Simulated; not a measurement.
Input:

Input:
```yaml
crystal:
  periodic: [false, false, false]
  atoms:
    - {symbol: Zr, position_ang: [-0.00000000, -0.00000000, -0.28629840]}
    - {symbol: O, position_ang: [0.00000000, 0.00000000, 1.43149202]}
basis:
  gaussian:
    orbitals: def2-TZVP
hamiltonian:
  xc: {name: PBE0}
relax: {f_tol: 0.003, max_steps: 100}
```

Problem. Which total energy does the run end on?

Solution. -122.17817 Eh (PBE0/def2-TZVP). The basis has 71 functions.
